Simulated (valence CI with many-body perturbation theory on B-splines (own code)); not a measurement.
# E1 line list for Cf LXXXVI

Level of theory: configuration interaction combined with many-body perturbation theory (CI+MBPT): three valence electrons over a frozen Dirac-Fock core [Ne], a basis of 11 s, 11 p, 9 d, 7 f, 5 g, 2 h, 1 i functions for each j, with the one-electron correlation potential Σ1, the two-electron term Σ2, the three-electron term Σ3, Breit, model QED; selected CI, second order for the rest (own B-spline code, finite nucleus).

The last digits are not significant, and no measured levels were compared; by estimate large intervals hold to a few tenths of a per cent, small ones and those within an open d or f shell to about a per cent.

Lines 101 to 150 of 274 in falling wavelength, among levels below 4258.9 eV, chosen from the strongest by gf and those to the six lowest levels. Wavelengths and rates use the calculated energies. Electric multipoles are in the length gauge, E1 and E2 with the static RPA response of the core. Weak lines are less certain than strong ones. Lines between different terms over intervals too small for the method are left out, as are lines whose strength nearly cancels. The highest levels of a list are the least certain.

Levels are named by their leading jj configuration (3d3/2^4 stands for four electrons in 3d with j = 3/2), which in mixed levels can hold well under half, so a name can repeat and another be missing. Letters in brackets count levels of one name in rising energy.

```csv
λ vac (nm),Upper,Lower,A (s⁻¹),S (a.u.)
1.856,(3s 3p1/2 3d5/2) J=3/2,(3s 3p1/2 3p3/2) J=3/2 [a],1.14e+11,1.44e-03
1.459,(3p1/2^2 3d3/2) J=3/2,(3s^2 3p3/2) J=3/2,2.50e+08,1.54e-06
1.043,(3s^2 3p3/2) J=3/2,(3s 3p1/2^2) J=1/2,1.40e+10,3.14e-05
0.7361,(3s 3p1/2 3p3/2) J=3/2 [a],(3s^2 3p1/2) J=1/2,2.38e+11,1.87e-04
0.7356,(3s 3p3/2 3d3/2) J=5/2 [b],(3s^2 3d3/2) J=3/2,1.96e+12,2.31e-03
0.7350,(3p1/2 3p3/2 3d3/2) J=3/2 [a],(3s 3p1/2 3d3/2) J=1/2,1.55e+12,1.21e-03
0.7329,(3s 3p3/2 3d5/2) J=5/2 [a],(3s^2 3d5/2) J=5/2,5.16e+12,6.02e-03
0.7326,(3p1/2 3p3/2 3d5/2) J=7/2 [a],(3s 3p1/2 3d5/2) J=5/2 [b],1.62e+12,2.52e-03
0.7294,(3s 3p3/2^2) J=5/2,(3s^2 3p3/2) J=3/2,1.00e+13,1.15e-02
0.7288,(3p1/2 3p3/2^2) J=3/2,(3s 3p1/2 3p3/2) J=1/2,1.42e+13,1.08e-02
0.7284,(3s 3p3/2 3d5/2) J=7/2 [a],(3s^2 3d5/2) J=5/2,8.69e+11,1.33e-03
0.7276,(3p1/2 3p3/2 3d5/2) J=3/2 [a],(3s 3p1/2 3d5/2) J=3/2,1.11e+13,8.47e-03
0.7267,(3s 3d3/2^2) J=3/2,(3s 3p1/2 3d3/2) J=3/2 [b],1.47e+12,1.11e-03
0.7264,(3p1/2 3p3/2 3d5/2) J=7/2 [a],(3s 3p1/2 3d5/2) J=7/2,2.23e+12,3.38e-03
0.7260,(3s 3p3/2 3d3/2) J=5/2 [a],(3s 3p1/2 3p3/2) J=3/2 [b],6.69e+12,7.58e-03
0.7252,(3s 3p3/2 3d5/2) J=3/2 [a],(3s^2 3d5/2) J=5/2,3.43e+12,2.59e-03
0.7248,(3p1/2 3p3/2 3d3/2) J=5/2 [b],(3s 3p1/2 3d3/2) J=3/2 [b],1.52e+13,1.71e-02
0.7247,(3s 3p1/2 3d3/2) J=3/2 [a],(3s 3p1/2^2) J=1/2,1.25e+11,9.42e-05
0.7245,(3p1/2 3p3/2 3d5/2) J=5/2 [a],(3s 3p1/2 3d5/2) J=5/2 [b],7.79e+12,8.77e-03
0.7237,(3p1/2 3p3/2 3d5/2) J=9/2,(3s 3p1/2 3d5/2) J=7/2,8.97e+12,1.68e-02
0.7231,(3p1/2 3p3/2 3d3/2) J=5/2 [a],(3s 3p1/2 3d3/2) J=5/2,4.18e+12,4.68e-03
0.7209,(3p1/2 3d3/2^2) J=5/2,(3p1/2^2 3d3/2) J=3/2,7.06e+12,7.83e-03
0.7196,(3p1/2 3p3/2^2) J=3/2,(3s 3p1/2 3p3/2) J=3/2 [b],3.37e+12,2.48e-03
0.7187,(3s 3p3/2 3d3/2) J=3/2 [b],(3s^2 3d3/2) J=3/2,1.21e+13,8.90e-03
0.7183,(3p1/2 3p3/2 3d5/2) J=5/2 [a],(3s 3p1/2 3d5/2) J=7/2,2.31e+12,2.54e-03
0.7177,(3p1/2 3p3/2 3d5/2) J=5/2 [b],(3s 3p1/2 3d5/2) J=3/2,5.63e+12,6.16e-03
0.7174,(3p1/2 3p3/2 3d3/2) J=3/2 [a],(3s 3p1/2 3d3/2) J=5/2,7.24e+12,5.28e-03
0.7168,(3p1/2 3p3/2 3d5/2) J=7/2 [a],(3s 3p1/2 3d5/2) J=5/2 [a],1.86e+13,2.70e-02
0.7167,(3s 3p3/2 3d3/2) J=5/2 [a],(3s 3p1/2 3p3/2) J=5/2,1.27e+12,1.38e-03
0.7159,(3p1/2 3p3/2 3d5/2) J=5/2 [b],(3s 3p1/2 3d5/2) J=5/2 [b],2.87e+12,3.12e-03
0.7157,(3s 3p3/2 3d5/2) J=7/2 [b],(3s^2 3d5/2) J=5/2,3.74e+13,5.42e-02
0.7152,(3s 3p1/2 3p3/2) J=3/2 [b],(3s^2 3p1/2) J=1/2,5.50e+12,3.97e-03
0.7151,(3p1/2 3p3/2 3d3/2) J=1/2 [a],(3p1/2^2 3p3/2) J=3/2,3.87e+12,1.40e-03
0.7143,(3p1/2 3p3/2 3d3/2) J=1/2 [b],(3s 3p1/2 3d3/2) J=1/2,6.31e+12,2.27e-03
0.7129,(3s 3p3/2 3d3/2) J=1/2 [a],(3s 3p1/2 3p3/2) J=3/2 [b],1.17e+12,4.20e-04
0.7127,(3p1/2 3p3/2 3d5/2) J=1/2,(3s 3p1/2 3d5/2) J=3/2,4.93e+12,1.76e-03
0.7127,(3p1/2^2 3p3/2) J=3/2,(3s 3p1/2^2) J=1/2,3.40e+12,2.43e-03
0.7124,(3s 3p3/2 3d3/2) J=5/2 [c],(3s^2 3d3/2) J=3/2,6.88e+13,7.36e-02
0.7124,(3p1/2 3p3/2 3d3/2) J=7/2,(3s 3p1/2 3d3/2) J=5/2,2.77e+13,3.96e-02
0.7118,(3s 3p3/2 3d3/2) J=3/2 [a],(3s 3p1/2 3p3/2) J=3/2 [b],2.55e+12,1.81e-03
0.7115,(3s 3d3/2 3d5/2) J=5/2 [a],(3s 3p1/2 3d5/2) J=3/2,1.38e+12,1.48e-03
0.7107,(3p1/2 3p3/2 3d3/2) J=5/2 [a],(3s 3p1/2 3d3/2) J=3/2 [a],1.01e+13,1.08e-02
0.7106,(3p1/2 3p3/2^2) J=3/2,(3s 3p1/2 3p3/2) J=5/2,6.75e+12,4.78e-03
0.7103,(3p1/2 3p3/2 3d5/2) J=3/2 [a],(3s 3p1/2 3d5/2) J=5/2 [a],5.26e+12,3.72e-03
0.7099,(3p1/2 3p3/2 3d5/2) J=5/2 [b],(3s 3p1/2 3d5/2) J=7/2,4.73e+12,5.01e-03
0.7084,(3p1/2 3p3/2^2) J=1/2,(3s 3p1/2 3p3/2) J=3/2 [b],3.06e+13,1.07e-02
0.7077,(3p1/2 3p3/2 3d5/2) J=3/2 [b],(3s 3p1/2 3d5/2) J=5/2 [b],1.32e+13,9.23e-03
0.7074,(3s 3p3/2 3d3/2) J=1/2 [b],(3s^2 3d3/2) J=3/2,5.13e+13,1.79e-02
0.7067,(3s 3p3/2^2) J=1/2,(3s^2 3p3/2) J=3/2,3.06e+13,1.06e-02
0.7064,(3s 3p1/2 3p3/2) J=1/2,(3s^2 3p1/2) J=1/2,4.19e+13,1.46e-02
```

Timing: the run behind this took 94 s of wall time on one thread of Arm Neoverse V1. The host was shared, so the time is rough.
